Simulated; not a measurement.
The gradient vanishes at this geometry of H4O2Si2 (point group C1).

```xyz
8

O     -1.8590     0.7071     0.3232
Si     1.4490     0.0235     0.3533
O      0.5494     0.3130    -1.0691
Si    -0.6621    -0.3210    -0.1019
H     -2.7380     0.5345    -0.0183
H      1.9743     1.2569     0.9901
H      2.5518    -0.9566     0.1810
H     -1.2652    -1.5576    -0.6581
```
Charge 0, spin multiplicity 1.

**Question.** Minimum or saddle, according to PBE0/def2-TZVP, restricted?

**Answer.** Minimum. Modes (cm⁻¹): 153, 215, 279, 452, 506, 544 (the lowest ones). Another start of this set ends 185.7 kJ/mol lower at this level (O1[SiH2]O[SiH2]1; D2h).
